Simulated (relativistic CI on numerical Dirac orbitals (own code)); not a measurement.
## What each ingredient does to the levels of Rf⁸²⁺

Base calculation: Dirac-Coulomb-Breit CI, orbitals from a KLI potential per configuration, a model potential for QED, unscaled Slater integrals.

Configurations in the expansion (outside the closed core [Ne]): 3s2 3p6 3d4, 3s2 3p5 3d5, 3s2 3p4 3d6, 3s 3p6 3d5, 3p6 3d6, 3s 3p5 3d6, 3s2 3p6 3d3 4s, 3s2 3p6 3d3 4p, 3s2 3p6 3d3 4d, 3s2 3p5 3d4 4s, 3s2 3p6 3d3 4f, 3s2 3p6 3d2 4s2, 3s2 3p6 3d2 4s 4p, 3s2 3p6 3d2 4s 4d, 3s2 3p6 3d3 5s, 3s 3p6 3d4 4s. Levels of other configurations are missing.

The lowest level and the first level of each name with at least 55 % of one term (blank where a level has no safe partner in the second run):

```csv
Level,Base (eV),Shift (eV)
3s2 3p6 3d4 3P_0,0.00,0.00
3s2 3p6 3d4 5D_2,701.01,-1.48
3s2 3p6 3d4 5D_0,703.01,-1.48
3s2 3p6 3d4 3H_5,711.56,-1.48
3s2 3p6 3d4 1I_6,714.13,-1.49
3s2 3p6 3d4 3F_4,759.63,-1.48
3s2 3p6 3d4 1S_0,813.47,-1.47
3s2 3p6 3d4 3H_6,1072.50,-2.22
3s2 3p6 3d4 3G_5,1073.59,-2.22
3s2 3p6 3d4 3P_1,1117.71,-2.21
3s2 3p5 3d5 3P°_0,1246.53,+2.59
```

At this charge energies of transitions that change n are usually good to better than 1 %, and those within a shell (Δn = 0) to a few per cent.

(1) One thing was changed in a second run, which moved the levels as shown. Which?
A. valence Slater integrals scaled by 0.9
B. configuration mixing switched off
C. QED terms removed
D. Breit term removed

Results:

(1) C. QED terms removed. QED shifts follow the density of s (and p1/2) electrons at the nucleus, so configurations move by their count of such electrons; where none moves, the smaller shifts of p3/2 electrons and of j = l + 1/2 against j = l − 1/2 set the pattern.

LS names give the leading component of a level, which can be under half, so a name can repeat, a term be missing and a line seem to break the LS rules.

Of two timed runs behind this, the shorter took 0.7 s of wall time and the longer 0.97 s, on one thread (processor not recorded).
